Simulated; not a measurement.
Species: the vanadium ion V4+. Configuration: [Ar] 3d1. Calculated with a radial shooting solver on a logarithmic mesh with Libxc functionals: Dirac Kohn-Sham, LDA (Slater exchange, Perdew-Zunger correlation), spin-unpolarised, spherical densities, finite nucleus; open shells fill j = l - 1/2 first; Fermi nuclear charge, rms radius 3.6002 fm.

Spin-orbit splittings of the eigenvalues, e(l+1/2) - e(l-1/2), with zeta = 2 splitting/(2l+1) and mean radii in bohr:

| shell | occ. | splitting (eV) | zeta (eV) | <r> j=l-1/2 | <r> j=l+1/2 |
|---|---|---|---|---|---|
| 2p | 6 | 7.074 | 4.716 | 0.2726 | 0.2753 |
| 3p | 6 | 0.9225 | 0.6150 | 0.9643 | 0.9714 |
| 3d | 1 | 0.09994 | 0.03998 | 1.076 | 1.078 |

Cost: the run behind this took 0.07 s of wall time on one thread (processor not recorded).
